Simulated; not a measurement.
The same redistribution along the group B, Al, In.

Isolated molecules relaxed with PBE0-D4/def2-TZVP; ΔE leaves out vibrations. CBS: MP2 limit from def2 TZ/QZ plus the TZ coupled-cluster correction, frozen cores. def2 core potentials past Kr. For Ge, In outer-core shells are correlated without core-valence functions, which leaves a few kJ/mol of doubt a bond. Scalar relativity is left out up to krypton. Each species was taken in one conformer, which may not be the lowest.

(1) Order these by ΔE at CCSD(T)/CBS, lowest first. (An estimate is asked.)
A. `C[NH][InH2]` + `C[O][GeH]([OH])[Cl]` → `C[NH][InH][OH]` + `C[O][GeH2][Cl]`
B. `C[NH][AlH2]` + `C[O][GeH]([OH])[Cl]` → `C[NH][AlH][OH]` + `C[O][GeH2][Cl]`
C. `BNC` + `C[O][GeH]([OH])[Cl]` → `CNBO` + `C[O][GeH2][Cl]`

Largest T1 diagnostic: 0.016, for `C[NH][InH2]`.

Results:

(1) B (-81.4 kJ/mol), C (-54.4 kJ/mol), A (+20.0 kJ/mol).

Wall-clock times of runs on species here: PBE0-D4/def2-TZVP vibrational analysis (7 runs), 28 s to 3.1 min each. They ran on 2 to 4 threads of various AMD EPYC, Arm Neoverse and Intel Xeon processors (where recorded). Some shared hosts; development build.
